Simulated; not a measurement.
The gradient vanishes at this geometry of [Mo(O)F4]+.

```xyz
6

Mo    -0.1548     0.1392    -0.1902
O      1.4385    -0.7756     1.3258
F     -1.2801     0.8916    -1.3506
F     -0.0098     1.4656     0.9746
F      1.0455    -0.5031    -1.3232
F     -1.0394    -1.2176     0.5637
```
Charge +1, spin multiplicity 4.

Problem. Minimum or saddle, according to PBE0/def2-TZVP with def2 ECPs, unrestricted?

Solution. Minimum. Harmonic wavenumbers (cm⁻¹): 44, 126, 148, 163, 196, 205, 232, 260, 780, 793, 817, 822. At this level the state lies 38.3 kcal/mol above the end found at multiplicity 2. At this point <S²> = 3.76. Spin–orbit coupling is left out, which matters for heavy atoms.
